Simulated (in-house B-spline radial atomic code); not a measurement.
Atomic self-consistent-field run: neutral plutonium. Computed with a B-spline radial code for spherical atoms: Dirac-Kohn-Sham LDA VWN5, spherical fractional occupations, Fermi nucleus of rms radius 5.8948 fm.

Command:
```bash
python run_scf.py task.json out
```
Settings (nuclear radius in fm, mass in u):
```
Z                94
configuration    [Rn] 5f6 7s2
hamiltonian      dirac
method           lda,vwn
spin_polarised   False
nucleus          fermi
rms_radius       5.8948
atomic_mass      244.0642
speed_of_light   137.035999084
```

Output (hartree, bohr):
```
 radial grid: 76 intervals, B-splines of order 8, outer radius 50 bohr

 iter        energy (Eh)    residual
    1      -29641.780586    1.70e+00
    2      -29647.604739    4.67e-01
    3      -29654.487271    1.01e-01
    4      -29654.952221    3.52e-02
    5      -29651.260748    1.44e-01
    6      -29654.840192    5.25e-02
    7      -29654.963517    2.72e-02
    8      -29654.985507    1.99e-02
    9      -29655.011633    8.35e-03
   10      -29655.017792    1.11e-03
   11      -29655.017887    6.12e-05
   12      -29655.017887    2.79e-06
   13      -29655.017887    6.55e-08

 total energy                    -29655.01789
 kinetic                           36674.7169
 electron-nucleus                 -76887.1628
 Hartree                           11040.7963
 exchange-correlation               -483.3683

 first-order corrections (not in the total)
   Gaunt                            45.4859
   retardation                      -4.7892
   frequency dependence             -1.1029
   self-energy                      37.2055
   Uehling                          -9.5833
   Wichmann-Kroll                    0.5230
   recoil                            0.0374

 orbital      occ     eigenvalue          <r>       <r^2>       <1/r>       <r^4>       r_max    small
 1s1/2      2.000     -4475.3461    0.0132382 0.000246867     127.154 1.75379e-07    0.007824  1.34e-01
 2s1/2      2.000      -842.7746    0.0547309  0.00362163     32.3176 2.35202e-05     0.04703  3.17e-02
 2p1/2      2.000      -814.4949    0.0441436  0.00247876     32.3292 1.33185e-05     0.03332  3.19e-02
 2p3/2      4.000      -658.0754    0.0546444  0.00364055     23.3595 2.60683e-05     0.04252  2.67e-02
 3s1/2      2.000      -214.1660     0.142616   0.0234407     11.7355 0.000835646      0.1328  1.09e-02
 3p1/2      2.000      -201.0267     0.133693   0.0209764     11.6594 0.000703763      0.1227  1.09e-02
 3p3/2      4.000      -164.7886     0.152564   0.0270712     9.28313   0.0011472      0.1409  9.36e-03
 3d3/2      4.000      -143.6686     0.131349   0.0202482     9.18992 0.000721588      0.1081  9.25e-03
 3d5/2      6.000      -136.3961     0.136889   0.0218638     8.72076 0.000828991      0.1129  8.88e-03
 4s1/2      2.000       -55.1654     0.309383    0.108225     5.03743   0.0167887      0.2953  3.99e-03
 4p1/2      2.000       -49.1600     0.307071     0.10749      4.9335   0.0169509      0.2907  3.90e-03
 4p3/2      4.000       -39.5999     0.344254    0.134627     4.11308   0.0263942       0.326  3.31e-03
 4d3/2      4.000       -29.9556     0.339957    0.133187     3.93763   0.0273164      0.3133  3.10e-03
 4d5/2      6.000       -28.2082     0.350973    0.141714     3.77215   0.0308292      0.3233  2.96e-03
 5s1/2      2.000       -12.3201      0.63989    0.458025     2.25554    0.294095      0.6094  1.32e-03
 5p1/2      2.000        -9.9357     0.663471    0.494619     2.14553    0.349103      0.6252  1.22e-03
 5p3/2      4.000        -7.5985     0.743555    0.620844     1.83702    0.551044      0.6979  1.01e-03
 4f5/2      6.000       -15.5060     0.337983    0.133548       3.515   0.0316126      0.2732  2.62e-03
 4f7/2      8.000       -15.0420     0.343359    0.137678       3.453   0.0335082      0.2776  2.56e-03
 5d3/2      4.000        -4.0873     0.827989    0.779167     1.61447    0.918123      0.7502  8.12e-04
 5d5/2      6.000        -3.7400     0.856392    0.833608     1.55048     1.05348       0.774  7.65e-04
 6s1/2      2.000        -1.7969      1.41945      2.2538    0.941731     7.34953       1.295  3.15e-04
 6p1/2      2.000        -1.1082      1.59258     2.85916    0.830181     12.3286       1.412  2.49e-04
 6p3/2      4.000        -0.7427      1.85818     3.90562    0.695307     23.5059        1.62  1.82e-04
 5f5/2      2.571        -0.0976      1.41145     2.58417     0.97792     19.7218      0.9842  3.35e-04
 5f7/2      3.429        -0.0603      1.48705     2.94312    0.940353     29.2237       1.005  3.13e-04
 7s1/2      2.000        -0.1486       4.0823     18.9013    0.306863     561.887       3.453  3.44e-05
```

Run time, properties included: 3.3 s on 1 thread of Arm Neoverse V2, with other jobs on the host.

For the Dirac Hamiltonian the kinetic term is c α·p + (β - 1)c².
